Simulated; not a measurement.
Relaxation of C4H4S2 (intended: SMILES Cc1c(S)c1=S; bond C1-C2 stretched by 0.5 A). Method: PBE0-D3(BJ)/def2-TZVP, restricted as run.

Input:
```yaml
crystal:
  periodic: [false, false, false]
  atoms:
    - { symbol: C, position_ang: [-1.8723, -0.5781, 0.0954] }
    - { symbol: C, position_ang: [-0.0709, 0.2237, -0.141] }
    - { symbol: C, position_ang: [1.2952, 0.0768, -0.26] }
    - { symbol: S, position_ang: [2.7406, -0.9706, -0.2883] }
    - { symbol: C, position_ang: [0.7258, 1.3293, -0.3532] }
    - { symbol: S, position_ang: [0.8801, 2.939, -0.5712] }
    - { symbol: H, position_ang: [-1.7918, -1.4926, 0.7184] }
    - { symbol: H, position_ang: [-2.5401, 0.1526, 0.5964] }
    - { symbol: H, position_ang: [-2.292, -0.8427, -0.8969] }
    - { symbol: H, position_ang: [2.9253, -0.8374, 1.1004] }
basis:
  gaussian: { orbitals: def2-TZVP }
hamiltonian:
  xc: pbe0
  dispersion: d3bj
magnetization:
  spin_polarized: false
relax:
  f_tol: 0.004
  max_steps: 150
  escape_saddle: false
```

Output:

```
[...]
integrals: 0.17 GiB planned
1438 factors; their error is unknown
mean field: 1.46 GiB planned
mean field -25871.46189624 eV, -950.7586883801 hartree, gradient 2.2e-5 eV, S^2 0.000000; 0 other end points of the search recorded, 0 dependent functions left out
the calculation of the forces begins
reference -25871.46192587 eV, -950.7586894688 hartree; 30, 30 occupied and 192, 192 virtual orbitals, 1438 factors
relax step  11: F+E_penalty+E_count = -25871.70777604 eV  Δ(F+E_penalty+E_count) = +2.338e-3 eV  max|allowed force component| = 3.686e-1 eV/Å  Δτ_max = 0.0308 Å  (34 SCF iters, rejected (line search))
these checks for a lower state are left out or cut short: starts, cluster_reference, orbital_swaps, neighbouring_geometries, increment
integrals: 0.17 GiB planned
1438 factors; their error is unknown
mean field: 1.46 GiB planned
mean field evaluation 96: about -25871.4182 eV, gradient 1.5e0 eV
mean field -25871.46728066 eV, -950.7588862538 hartree, gradient 2.2e-5 eV, S^2 0.000000; 0 other end points of the search recorded, 0 dependent functions left out
the calculation of the forces begins
reference -25871.46731025 eV, -950.7588873411 hartree; 30, 30 occupied and 192, 192 virtual orbitals, 1438 factors
relax step  12: F+E_penalty+E_count = -25871.71310985 eV  Δ(F+E_penalty+E_count) = -2.995e-3 eV  max|allowed force component| = 4.397e-2 eV/Å  Δτ_max = 0.0115 Å  (35 SCF iters, accepted)
these checks for a lower state are left out or cut short: starts, cluster_reference, orbital_swaps, neighbouring_geometries, increment
integrals: 0.17 GiB planned
1438 factors; their error is unknown
mean field: 1.45 GiB planned
mean field -25871.46804441 eV, -950.7589143213 hartree, gradient 2.2e-5 eV, S^2 0.000000; 0 other end points of the search recorded, 0 dependent functions left out
the calculation of the forces begins
reference -25871.46807399 eV, -950.7589154082 hartree; 30, 30 occupied and 192, 192 virtual orbitals, 1438 factors
relax step  13: F+E_penalty+E_count = -25871.71391298 eV  Δ(F+E_penalty+E_count) = -8.031e-4 eV  max|allowed force component| = 9.878e-3 eV/Å  Δτ_max = 0.0375 Å  (33 SCF iters, accepted)
these checks for a lower state are left out or cut short: starts, cluster_reference, orbital_swaps, neighbouring_geometries, increment
integrals: 0.17 GiB planned
1438 factors; their error is unknown
mean field: 1.46 GiB planned
mean field -25871.46813874 eV, -950.7589177877 hartree, gradient 2.2e-5 eV, S^2 0.000000; 0 other end points of the search recorded, 0 dependent functions left out
the calculation of the forces begins
reference -25871.46816816 eV, -950.7589188690 hartree; 30, 30 occupied and 192, 192 virtual orbitals, 1438 factors
relax step  14: F+E_penalty+E_count = -25871.71400019 eV  Δ(F+E_penalty+E_count) = -8.721e-5 eV  max|allowed force component| = 1.078e-1 eV/Å  Δτ_max = 0.0764 Å  (33 SCF iters, accepted)
these checks for a lower state are left out or cut short: starts, cluster_reference, orbital_swaps, neighbouring_geometries, increment
integrals: 0.17 GiB planned
1438 factors; their error is unknown
mean field: 1.46 GiB planned
mean field -25871.46861561 eV, -950.7589353123 hartree, gradient 2.2e-5 eV, S^2 0.000000; 0 other end points of the search recorded, 0 dependent functions left out
the calculation of the forces begins
reference -25871.46864506 eV, -950.7589363945 hartree; 30, 30 occupied and 192, 192 virtual orbitals, 1438 factors
relax step  15: F+E_penalty+E_count = -25871.71449395 eV  Δ(F+E_penalty+E_count) = -4.938e-4 eV  max|allowed force component| = 3.835e-2 eV/Å  Δτ_max = 0.0166 Å  (35 SCF iters, accepted)
these checks for a lower state are left out or cut short: starts, cluster_reference, orbital_swaps, neighbouring_geometries, increment
integrals: 0.17 GiB planned
1438 factors; their error is unknown
mean field: 1.46 GiB planned
mean field evaluation 128: about -25871.4688 eV, gradient 7.6e-3 eV
mean field -25871.46879964 eV, -950.7589420754 hartree, gradient 2.2e-5 eV, S^2 0.000000; 0 other end points of the search recorded, 0 dependent functions left out
the calculation of the forces begins
reference -25871.46882904 eV, -950.7589431557 hartree; 30, 30 occupied and 192, 192 virtual orbitals, 1438 factors
relax step  16: F+E_penalty+E_count = -25871.71469121 eV  Δ(F+E_penalty+E_count) = -1.973e-4 eV  max|allowed force component| = 8.826e-3 eV/Å  Δτ_max = 0.0173 Å  (35 SCF iters, accepted)
these checks for a lower state are left out or cut short: starts, cluster_reference, orbital_swaps, neighbouring_geometries, increment
integrals: 0.17 GiB planned
1438 factors; their error is unknown
mean field: 1.46 GiB planned
mean field -25871.46899002 eV, -950.7589490717 hartree, gradient 2.2e-5 eV, S^2 0.000000; 0 other end points of the search recorded, 0 dependent functions left out
the calculation of the forces begins
reference -25871.46901934 eV, -950.7589501491 hartree; 30, 30 occupied and 192, 192 virtual orbitals, 1438 factors
relax step  17: F+E_penalty+E_count = -25871.71487551 eV  Δ(F+E_penalty+E_count) = -1.843e-4 eV  max|allowed force component| = 9.830e-3 eV/Å  Δτ_max = 0.0379 Å  (33 SCF iters, accepted)
these checks for a lower state are left out or cut short: starts, cluster_reference, orbital_swaps, neighbouring_geometries, increment
integrals: 0.17 GiB planned
1438 factors; their error is unknown
mean field: 1.46 GiB planned
mean field -25871.46902520 eV, -950.7589503645 hartree, gradient 2.2e-5 eV, S^2 0.000000; 0 other end points of the search recorded, 0 dependent functions left out
the calculation of the forces begins
reference -25871.46905449 eV, -950.7589514409 hartree; 30, 30 occupied and 192, 192 virtual orbitals, 1438 factors
relax step  18: F+E_penalty+E_count = -25871.71489854 eV  Δ(F+E_penalty+E_count) = -2.303e-5 eV  max|allowed force component| = 2.505e-2 eV/Å  Δτ_max = 0.0380 Å  (34 SCF iters, accepted)
these checks for a lower state are left out or cut short: starts, cluster_reference, orbital_swaps, neighbouring_geometries, increment
integrals: 0.17 GiB planned
1438 factors; their error is unknown
mean field: 1.46 GiB planned
mean field -25871.46905664 eV, -950.7589515200 hartree, gradient 2.2e-5 eV, S^2 0.000000; 0 other end points of the search recorded, 0 dependent functions left out
the calculation of the forces begins
reference -25871.46908593 eV, -950.7589525963 hartree; 30, 30 occupied and 192, 192 virtual orbitals, 1438 factors
relax step  19: F+E_penalty+E_count = -25871.71493737 eV  Δ(F+E_penalty+E_count) = -3.883e-5 eV  max|allowed force component| = 5.727e-3 eV/Å  Δτ_max = 0.0057 Å  (35 SCF iters, accepted)
these checks for a lower state are left out or cut short: starts, cluster_reference, orbital_swaps, neighbouring_geometries, increment
integrals: 0.17 GiB planned
1438 factors; their error is unknown
mean field: 1.46 GiB planned
mean field -25871.46905722 eV, -950.7589515414 hartree, gradient 2.2e-5 eV, S^2 0.000000; 0 other end points of the search recorded, 0 dependent functions left out
the calculation of the forces begins
reference -25871.46908651 eV, -950.7589526177 hartree; 30, 30 occupied and 192, 192 virtual orbitals, 1438 factors
relax step  20: F+E_penalty+E_count = -25871.71493976 eV  Δ(F+E_penalty+E_count) = -2.392e-6 eV  max|allowed force component| = 3.706e-3 eV/Å  Δτ_max = 0.0021 Å  (36 SCF iters, accepted)
integrals: 0.17 GiB planned
1438 factors; their error is unknown
mean field: 1.46 GiB planned
mean field evaluation 160: about -25871.4230 eV, gradient 2.5e-4 eV
mean field -25871.46905722 eV, -950.7589515414 hartree, gradient 2.2e-5 eV, S^2 0.000000; 1 other end points of the search recorded, 0 dependent functions left out
the calculation of the forces begins
reference -25871.46908651 eV, -950.7589526177 hartree; 30, 30 occupied and 192, 192 virtual orbitals, 1438 factors
Total energy: -25871.71496905 eV, -950.7679886343 hartree
Atom 0 at    -1.663995    -0.478654    -0.007106 Å, force     0.001377     0.000541    -0.000210 eV/Å
Atom 1 at    -0.296791     0.047272    -0.035063 Å, force    -0.000643     0.000136    -0.000436 eV/Å
Atom 2 at     1.022236    -0.152650     0.117516 Å, force     0.001299     0.000350    -0.001598 eV/Å
Atom 3 at     2.310918    -1.192202     0.480755 Å, force    -0.000814     0.000038    -0.000154 eV/Å
Atom 4 at     0.559198     1.137881    -0.245434 Å, force     0.000862    -0.000190     0.003706 eV/Å
Atom 5 at     0.882750     2.682751    -0.610859 Å, force    -0.000669    -0.000611    -0.001612 eV/Å
Atom 6 at    -1.688235    -1.534302     0.262409 Å, force    -0.000158    -0.001671     0.000337 eV/Å
Atom 7 at    -2.262096     0.091395     0.708459 Å, force    -0.000533     0.000864     0.001059 eV/Å
Atom 8 at    -2.128760    -0.344907    -0.987354 Å, force    -0.000489     0.000335    -0.001363 eV/Å
Atom 9 at     3.264674    -0.256584     0.316678 Å, force    -0.000231     0.000207     0.000271 eV/Å
Dipole moment:    -0.210190    -0.895987     0.210463 e Å
```

Vibrations at the relaxed geometry, end of the output:

```
Atom 2 at     1.022236    -0.152650     0.117515 Å, force     0.001151     0.000438    -0.001630 eV/Å
Atom 3 at     2.310918    -1.192202     0.480754 Å, force    -0.000833    -0.000059    -0.000136 eV/Å
Atom 4 at     0.559198     1.137881    -0.245434 Å, force     0.001132    -0.000170     0.003717 eV/Å
Atom 5 at     0.882750     2.682751    -0.610859 Å, force    -0.000788    -0.000547    -0.001633 eV/Å
Atom 6 at    -1.688235    -1.534302     0.262409 Å, force    -0.000163    -0.001676     0.000335 eV/Å
Atom 7 at    -2.262096     0.091395     0.708459 Å, force    -0.000565     0.000869     0.001075 eV/Å
Atom 8 at    -2.128760    -0.344907    -0.987354 Å, force    -0.000519     0.000321    -0.001385 eV/Å
Atom 9 at     3.264674    -0.256584     0.316678 Å, force    -0.000260     0.000248     0.000266 eV/Å
Dipole moment:    -0.210174    -0.895993     0.210466 e Å
Vibrations: 72.59 118.61 151.31 169.98 345.29 495.29 517.76 543.73 559.94 723.06 808.64 1001.03 1029.35 1061.89 1239.02 1393.10 1425.63 1463.37 1483.72 1856.16 2681.74 3056.53 3121.75 3153.85 cm⁻¹, zero-point energy 1.765122 eV
```

Outcome: the intended bonds are there; minimum. Bonds are judged by distance (1.2 times the sum of covalent radii, 1.32 for bridging hydrogen, 1.5 where pieces are held stiffly; atoms across a flat four-ring of two O, N, S or halogen bridges, and doubly bridged s-block atoms, are not joined).
